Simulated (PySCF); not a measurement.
Rh, quartet (core potentials on Rh).

Input for PySCF:
```python
from pyscf import gto, scf

mol = gto.Mole()
mol.atom = '''
    Rh    0.00000000    0.00000000    0.00000000
'''
mol.basis = 'def2-tzvp'
mol.ecp = {'Rh': 'def2-tzvp'}
mol.spin = 3
mol.verbose = 4
mol.build()

mf = scf.UHF(mol)
mf.kernel()
mf.analyze()
```

Problem. Estimate the total energy that HF/def2-TZVP in PySCF returns for this input.

Solution. -109.731585 Ha

Problem. What <S^2> does HF/def2-TZVP give?

Solution. 3.753

Problem. Give the HOMO energy at the level HF/def2-TZVP.

Solution. -6.46 eV

Problem. Estimate the number of basis functions that HF/def2-TZVP returns for this input.

Solution. 40

These values belong to the state on which the SCF converged, which is not the lowest quartet: the SCF passed through a lower energy (-109.73266 Ha at cycle 5) on its way.
